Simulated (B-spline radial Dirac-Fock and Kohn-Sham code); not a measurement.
# Subshell cross sections of Po⁴⁺, photon energy 6940 eV

System: polonium as Po⁴⁺ in the configuration [Xe] 4f14 5d10 6s2.

Model: a relativistic central-field model (Hartree-Slater potential of the initial state, Latter tail, multipole expansion of the photon field, Dirac-Fock thresholds). Program: a radial finite-basis atomic code. The asymmetry parameter β is from the dipole term alone. Kinetic energies are from the vacuum level.

```tsv
subshell	electrons	binding (eV)	kinetic (eV)	σ (kb)	β
3s	2	4212.6	2727.4	8.63	1.88
3p1/2	2	3900.7	3039.3	12.5	1.56
3p3/2	4	3349.7	3590.3	24.7	1.64
3d3/2	4	2846.5	4093.5	21.0	1.29
3d5/2	6	2732.0	4208.0	27.8	1.23
4s	2	1046.2	5893.8	2.59	1.90
4p1/2	2	909.6	6030.4	3.25	1.67
4p3/2	4	771.9	6168.1	5.99	1.76
4d3/2	4	550.4	6389.6	4.10	1.37
4d5/2	6	524.7	6415.3	5.39	1.25
4f5/2	6	234.2	6705.8	0.755	0.87
4f7/2	8	228.4	6711.6	0.923	0.84
5s	2	233.9	6706.1	0.604	1.90
5p1/2	2	183.8	6756.2	0.672	1.69
5p3/2	4	156.8	6783.2	1.19	1.77
5d3/2	4	83.32	6856.7	0.587	1.38
5d5/2	6	79.86	6860.1	0.760	1.25
6s	2	56.60	6883.4	0.112	1.90
```

Branching ratios of the spin-orbit partners (statistical value in brackets): 3p 1.97 (2.00), 3d 1.32 (1.50), 4p 1.85 (2.00), 4d 1.32 (1.50), 4f 1.22 (1.33), 5p 1.77 (2.00), 5d 1.30 (1.50).

Values without a named source are computed, but for edge energies of neutral atoms, which are taken from tables.
